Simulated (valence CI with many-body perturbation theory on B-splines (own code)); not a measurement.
Energy levels of Ra55+

Method: configuration interaction combined with many-body perturbation theory (CI+MBPT): five valence electrons over a frozen Dirac-Fock core [Ar] 3d10, radial functions for each j: 9 s, 9 p, 8 d, 6 f, 3 g, 1 h, with the one-electron correlation potential Σ1 (screened to all orders), the two-electron term Σ2, the three-electron term Σ3, Breit, model QED; selected single and double excitations, second order for the rest (own B-spline code, finite nucleus).

No measured spectrum was set against this ion. As an estimate, large intervals hold to a few tenths of a per cent, small ones and those within an open d or f shell to about a per cent. Among the levels kept, up to 350 cm⁻¹ of a level comes from second order outside the variational space, and about a tenth of that is noise between levels of different J, which matters for small intervals.

Levels 1 to 45 of 49, with energies above the lowest level, (4s^2 4p1/2^2 4p3/2) J=3/2. "Leading %" is the weight of the configuration and term that name the level; weights of strongly mixed levels are sums over their largest components and can fall short. In the jj column 3d3/2^4 stands for four electrons in 3d with j = 3/2. Lifetimes count E1, E2, E3, M1 and M2 decay at the calculated energies, and are blank where another channel may lead or the interval is too uncertain; long ones can be off by a factor of two.

```tsv
No.	Configuration	Term	J	E (× 10³ cm⁻¹)	Leading %	Leading jj	g	Lifetime
1	4s2.4p3	2P°	3/2	0.00	48	4s^2 4p1/2^2 4p3/2 (100 %)	1.343	
2	4s2.4p2.4d	2D	3/2	1654.0	41	4s^2 4p1/2^2 4d3/2 (99 %)	0.784	27.5 ps
3	4s2.4p3	4S°	3/2	1892.9	55	4s^2 4p1/2 4p3/2^2 (99 %)	1.459	8.08 ns
4	4s2.4p3	2D°	5/2	1948.3	99	4s^2 4p1/2 4p3/2^2 (99 %)	1.192	30.7 ns
5	4s2.4p3	2P°	1/2	2019.9	99	4s^2 4p1/2 4p3/2^2 (99 %)	0.655	13.0 ns
6	4s2.4p2.4d	2D	5/2	2134.2	33	4s^2 4p1/2^2 4d5/2 (98 %)	1.200	1.90 ps
7	4s.4p4	4P	5/2	2997.8	68	4s 4p1/2^2 4p3/2^2 (96 %)	1.465	1.95 ps
8	4s.4p4	2S	1/2	3155.4	60	4s 4p1/2^2 4p3/2^2 (94 %)	2.052	895 fs
9	4s.4p4	2P	3/2	3171.4	44	4s 4p1/2^2 4p3/2^2 (90 %)	1.176	475 fs
10	4s2.4p2.4d	4F	5/2	3536.4	46	4s^2 4p1/2 4p3/2 4d3/2 (99 %)	0.959	42.1 ps
11	4s2.4p2.4d	4F	3/2	3544.4	39	4s^2 4p1/2 4p3/2 4d3/2 (98 %)	0.900	4.13 ps
12	4s2.4p2.4d	4D	1/2	3545.1	80	4s^2 4p1/2 4p3/2 4d3/2 (99 %)	0.191	40.4 ps
13	4s2.4p2.4d	2G	7/2	3594.2	53	4s^2 4p1/2 4p3/2 4d3/2 (98 %)	1.024	269 ps
14	4s2.4p2.4d	2D	5/2	3746.5	37	4s^2 4p1/2 4p3/2 4d3/2 (95 %)	1.161	204 fs
15	4s2.4p2.4d	2D	3/2	3766.4	35	4s^2 4p1/2 4p3/2 4d3/2 (91 %)	1.194	150 fs
16	4s2.4p2.4d	2P	1/2	3775.5	38	4s^2 4p1/2 4p3/2 4d3/2 (95 %)	1.696	185 fs
17	4s2.4p3	2P°	3/2	3922.9	51	4s^2 4p3/2^3 (99 %)	1.312	2.50 ns
18	4s2.4p2.4d	4D	7/2	3941.8	48	4s^2 4p1/2 4p3/2 4d5/2 (99 %)	1.308	605 ps
19	4s2.4p2.4f	2F°	5/2	3956.0	40	4s^2 4p1/2^2 4f5/2 (98 %)	0.847	2.31 ps
20	4s2.4p2.4d	2G	9/2	4005.2	63	4s^2 4p1/2 4p3/2 4d5/2 (99 %)	1.185	187 ns
21	4s2.4p2.4d	2P	3/2	4008.2	46	4s^2 4p1/2 4p3/2 4d5/2 (97 %)	1.345	2.63 ps
22	4s2.4p2.4d	2F	5/2	4029.0	36	4s^2 4p1/2 4p3/2 4d5/2 (97 %)	1.120	2.67 ps
23	4s2.4p2.4f	2F°	7/2	4100.1	35	4s^2 4p1/2^2 4f7/2 (98 %)	1.139	3.37 ps
24	4s2.4p2.4d	2D	5/2	4137.4	38	4s^2 4p1/2 4p3/2 4d5/2 (95 %)	1.279	669 fs
25	4s2.4p2.4d	2F	7/2	4147.8	62	4s^2 4p1/2 4p3/2 4d5/2 (97 %)	1.128	936 fs
26	4s2.4p2.4d	2D	3/2	4174.6	61	4s^2 4p1/2 4p3/2 4d5/2 (98 %)	0.933	1.37 ps
27	4s2.4p2.4d	2P	1/2	4190.0	56	4s^2 4p1/2 4p3/2 4d5/2 (97 %)	1.213	1.07 ps
28	4s.4p3.4d	4D°	5/2	4626.3	29	4s 4p1/2^2 4p3/2 4d3/2 (96 %)	1.260	13.0 ps
29	4s.4p3.4d	4D°	3/2	4633.1	28	4s 4p1/2^2 4p3/2 4d3/2 (97 %)	1.275	6.44 ps
30	4s.4p3.4d	4P°	1/2	4635.5	47	4s 4p1/2^2 4p3/2 4d3/2 (97 %)	2.370	15.5 ps
31	4s.4p3.4d	4F°	7/2	4681.6	23	4s 4p1/2^2 4p3/2 4d3/2 (93 %)	1.249	12.4 ps
32	4s.4p3.4d	2D°	3/2	4775.3	31	4s 4p1/2^2 4p3/2 4d3/2 (89 %)	1.002	874 fs
33	4s.4p3.4d	4D°	1/2	4841.8	46	4s 4p1/2^2 4p3/2 4d3/2 (95 %)	0.546	521 fs
34	4s.4p3.4d	2F°	5/2	4841.9	34	4s 4p1/2^2 4p3/2 4d3/2 (94 %)	0.921	409 fs
35	4s.4p4	4P	3/2	4945.2	77	4s 4p1/2 4p3/2^3 (94 %)	1.549	612 fs
36	4s.4p3.4d	4F°	9/2	5021.9	49	4s 4p1/2^2 4p3/2 4d5/2 (98 %)	1.345	23.7 ps
37	4s.4p4	2D	5/2	5035.2	67	4s 4p1/2 4p3/2^3 (94 %)	1.305	598 fs
38	4s.4p3.4d	4D°	5/2	5118.2	30	4s 4p1/2^2 4p3/2 4d5/2 (97 %)	1.377	1.36 ps
39	4s.4p4	2P	1/2	5145.5	58	4s 4p1/2 4p3/2^3 (92 %)	1.360	268 fs
40	4s.4p4	2P	3/2	5156.3	44	4s 4p1/2 4p3/2^3 (91 %)	1.081	273 fs
41	4s.4p3.4d	2F°	7/2	5173.6	32	4s 4p1/2^2 4p3/2 4d5/2 (91 %)	1.250	1.37 ps
42	4s.4p3.4d	2D°	3/2	5180.3	35	4s 4p1/2^2 4p3/2 4d5/2 (91 %)	1.128	1.70 ps
43	4s2.4p.4d2	4G°	5/2	5233.6	50	4s^2 4p1/2 4d3/2^2 (95 %)	0.757	522 fs
44	4s.4p3.4d	4D°	7/2	5244.9	30	4s 4p1/2^2 4p3/2 4d5/2 (93 %)	1.201	534 fs
45	4s.4p3.4d	2P°	1/2	5292.0	48	4s 4p1/2^2 4p3/2 4d5/2 (96 %)	0.670	1.32 ps
```

The ionisation energy to 4s2.4p2 3P_0 of the next ion comes out as 3369.6 eV (NIST: 3368 ± 5 eV (theoretical)). All 49 levels together are meant to be complete up to 5531.7 × 10³ cm⁻¹.

Time and hardware: the calculation behind this needed 3.7 min (wall time) on one thread of Arm Neoverse V1. The host was shared with other jobs, which can slow a run.
